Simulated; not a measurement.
Values are calculated unless marked as measured or tabulated.
Species: Ga4+. Configuration: [Ar] 3d9 (the NIST ground configuration).

Level of theory: scalar-relativistic Kohn-Sham, PBE, spin-polarised, spherical densities, point nucleus; open shells are filled with parallel spins first (a radial shooting solver on a logarithmic mesh with Libxc functionals).

Energy parts (eV):
total: -52775.601
kinetic: 53677.157
electron-nucleus: -125614.621
Hartree: 21172.225
exchange-correlation: -2010.362

Orbitals (lengths in bohr, moments of r in powers of bohr; <r^-3> diverges for s and p1/2; r(90%) holds 90 % of the orbital's charge):
[
 {"orbital": "1s down", "occ.": "1", "eigenvalue (eV)": "-10289.60", "<r^4>": "0.00002599", "<r^2>": "0.003178", "<r^-3>": "-", "r(90%)": "0.0869"},
 {"orbital": "1s up", "occ.": "1", "eigenvalue (eV)": "-10289.60", "<r^4>": "0.00002599", "<r^2>": "0.003178", "<r^-3>": "-", "r(90%)": "0.0869"},
 {"orbital": "2s up", "occ.": "1", "eigenvalue (eV)": "-1322.283", "<r^4>": "0.005437", "<r^2>": "0.05598", "<r^-3>": "-", "r(90%)": "0.337"},
 {"orbital": "2s down", "occ.": "1", "eigenvalue (eV)": "-1321.525", "<r^4>": "0.005428", "<r^2>": "0.05594", "<r^-3>": "-", "r(90%)": "0.337"},
 {"orbital": "2p up", "occ.": "3", "eigenvalue (eV)": "-1158.707", "<r^4>": "0.004008", "<r^2>": "0.04460", "<r^-3>": "890.4", "r(90%)": "0.312"},
 {"orbital": "2p down", "occ.": "3", "eigenvalue (eV)": "-1158.139", "<r^4>": "0.004000", "<r^2>": "0.04456", "<r^-3>": "891.1", "r(90%)": "0.311"},
 {"orbital": "3s up", "occ.": "1", "eigenvalue (eV)": "-206.7039", "<r^4>": "0.3726", "<r^2>": "0.4819", "<r^-3>": "-", "r(90%)": "0.966"},
 {"orbital": "3s down", "occ.": "1", "eigenvalue (eV)": "-205.3658", "<r^4>": "0.3745", "<r^2>": "0.4829", "<r^-3>": "-", "r(90%)": "0.967"},
 {"orbital": "3p up", "occ.": "3", "eigenvalue (eV)": "-157.1684", "<r^4>": "0.4770", "<r^2>": "0.5269", "<r^-3>": "120.5", "r(90%)": "1.03"},
 {"orbital": "3p down", "occ.": "3", "eigenvalue (eV)": "-155.8509", "<r^4>": "0.4810", "<r^2>": "0.5287", "<r^-3>": "120.0", "r(90%)": "1.03"},
 {"orbital": "3d up", "occ.": "5", "eigenvalue (eV)": "-76.3326", "<r^4>": "1.065", "<r^2>": "0.6906", "<r^-3>": "12.86", "r(90%)": "1.24"},
 {"orbital": "3d down", "occ.": "4", "eigenvalue (eV)": "-75.0413", "<r^4>": "1.099", "<r^2>": "0.6999", "<r^-3>": "12.76", "r(90%)": "1.25"},
 {"orbital": "4s up", "occ.": "0", "eigenvalue (eV)": "-51.1087", "<r^4>": "19.83", "<r^2>": "3.662", "<r^-3>": "-", "r(90%)": "2.61"},
 {"orbital": "4s down", "occ.": "0", "eigenvalue (eV)": "-50.7399", "<r^4>": "20.15", "<r^2>": "3.691", "<r^-3>": "-", "r(90%)": "2.62"},
 {"orbital": "4p up", "occ.": "0", "eigenvalue (eV)": "-40.2469", "<r^4>": "32.87", "<r^2>": "4.684", "<r^-3>": "13.95", "r(90%)": "2.97"},
 {"orbital": "4p down", "occ.": "0", "eigenvalue (eV)": "-39.9477", "<r^4>": "33.49", "<r^2>": "4.727", "<r^-3>": "13.77", "r(90%)": "2.98"}
]

The highest occupied level is 3d down at -75.041 eV. The density falls to 0.001 e/bohr^3 at r = 2.38 bohr. For comparison, the ionisation energy in NIST's Atomic Spectra Database is 86.0 eV (semi-empirical). In exact Kohn-Sham theory the highest level is minus the ionisation energy, but local and semilocal functionals leave it too shallow, through self-interaction and a potential that decays too fast; potentials with the right tail come closer. Summed over all electrons, <r^2> = 10.77 bohr^2, which gives a Langevin (diamagnetic) susceptibility term of -8.53 x 10^-6 cm^3/mol.

Time and hardware: the calculation behind this needed 0.18 s of wall time on one thread (processor not recorded).
